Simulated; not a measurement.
Total energies of `C=[CH][Ga]([F])[F]`.

```xyz
8

C     0.426   -1.165    0.707
C     0.618   -0.273   -0.261
Ga   -0.635    1.157   -0.527
F    -0.535    2.407   -1.738
F    -2.055    1.333    0.477
H    -0.430   -1.123    1.373
H     1.123   -1.983    0.875
H     1.488   -0.353   -0.906
```

Total charge 0; spin multiplicity 1. Correlated methods include outer-core shells of Ga, which these sets cover unevenly. Scalar relativity is left out up to krypton. The geometry is a stationary point of PBE0-D4/def2-TZVP. It is one conformer, not always the lowest. Basis def2-TZVPP, the Gaussian-basis code of the program.

RPA on PBE orbitals: Hartree–Fock energy of these orbitals -2199.72317 Eh, correlation -1.59705 Eh (frozen core).

```csv
functional,energy without D4 (Eh),D4 term (kJ/mol)
PBE,-2202.15715,-14.4
r2SCAN,-2202.60505,-3.4
B97M-V,-2202.30298,–
PBE0,-2202.20170,-12.2
r2SCANh,-2202.57879,-3.7
HSE06 (plane-wave form),-2202.18879,-11.4
BHLYP,-2202.59851,-18.8
LC-ωPBE,-2202.32954,–
ωB97X-V,-2202.47619,–
PBE-QIDH,-2201.83282,–
```

Problem. Give the same for LDA (SPW92), revPBE, BLYP, B3LYP, r2SCAN0, CAM-B3LYP, ωB97M-V, B2PLYP. (An estimate is asked.)

Solution. The calculation gave: 
```csv
functional,energy without D4 (Eh),D4 term (kJ/mol)
LDA (SPW92),-2197.71589,–
revPBE,-2202.51019,-42.1
BLYP,-2202.76889,-31.6
B3LYP,-2202.79886,-23.4
r2SCAN0,-2202.54134,-4.1
CAM-B3LYP,-2202.77683,-12.4
ωB97M-V,-2202.55782,–
B2PLYP,-2202.20976,–
```

B3LYP takes the VWN-RPA correlation (the form of Gaussian; ORCA's B3LYP/G). HSE06 is the plane-wave form, built on full-range PBE exchange. The double hybrids freeze the cores in their second-order part.

LC-ωPBE has ω = 0.4 bohr⁻¹.

Wall times of runs on this molecule (8 atoms): LC-wPBE/def2-TZVPP single point, 1.2 s; PBE0-D4/def2-TZVPP single point, 1.3 s; B97M-V/def2-TZVPP single point, 2.7 s; wB97M-V/def2-TZVPP single point, 4.2 s; PBE0-D4/def2-TZVP relaxation, 14 s; PBE0-D4/def2-TZVP vibrational analysis, 58 s. They ran on 4 threads of Intel Xeon 6975P-C. The hosts were shared, and the program was a development build.
